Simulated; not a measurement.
Results of a calculation; reference values are marked as such.
Exchange energies: the exact (Fock) value of the Kohn-Sham orbitals and density-functional approximations, as 100 (|E| - |E exact|)/|E exact|, negative where the magnitude is too small. Species: Te+ [Kr] 4d10 5s2 5p3; Rg [Rn] 5f14 6d10 7s1; C4+ [He]; Be [He] 2s2. Code: a radial shooting solver on a logarithmic mesh with Libxc functionals. Model: non-relativistic Kohn-Sham, LDA (Slater exchange, Perdew-Wang correlation), spin-polarised, spherical densities, point nucleus. Every spin shell is full or empty, so the densities are truly spherical. Functionals are evaluated on that one density, not self-consistently.

functional	Te+	Rg	C4+	Be
exact (hartree)	-168.500	-586.797	-3.49517	-2.63650
LDA	-4.78	-3.29	-14.09	-13.13
B88	+0.02	+0.03	-0.59	-0.15
PBE	-0.43	-0.35	-1.79	-0.96
RPBE	-0.24	-0.26	-0.09	+0.69
PW91	-0.01	+0.01	-1.49	-0.62
OPTX	+1.27	+2.25	-0.40	+0.04
WC	-0.85	-0.56	-3.78	-3.07
AM05	-4.46	-3.15	-10.88	-10.31
EV93	-0.33	-0.61	+4.08	+4.87
revTPSS	-0.93	-0.89	+0.12	+0.31
Tao-Mo	-0.82	-0.84	+0.21	+0.65
MVS	+0.06	0.00	+0.17	-0.33

Run times: 4 timed runs behind this took 0.1 to 0.53 s of wall time each, on one thread (processor not recorded).
